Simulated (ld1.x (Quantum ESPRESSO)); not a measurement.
**PBEsol RRKJ dataset for curium, scalar-relativistic all-electron reference.**

curium, norm-conserving RRKJ (Kleinman–Bylander form), made with ld1.x (Quantum ESPRESSO) 7.5 (PBEsol, scalar-relativistic). Core [Rn] 5f7, reference 6d1 7s1.75 7p0 (charge +0.25). Waves: 7p (bound, empty): rc 3.95 bohr; 6d (bound): rc 3.20 bohr; 7s (bound): rc 2.55 bohr. Local part: the s channel. Core correction: Bessel-smoothed model core inside 1.50 bohr. rho0 = 0.001.

Task: Is a potential produced?

Result: No. ld1.x (Quantum ESPRESSO) 7.5 stopped with "compute_phi: phi has nodes before r_c": the RRKJ expansion in Bessel functions gave a pseudo-wave with a node inside its radius. Before that it printed "This function has    1 nodes for 0 < r <    3.997".

Run time: the run behind this lasted 0.21 s of wall time on one thread (processor not recorded).
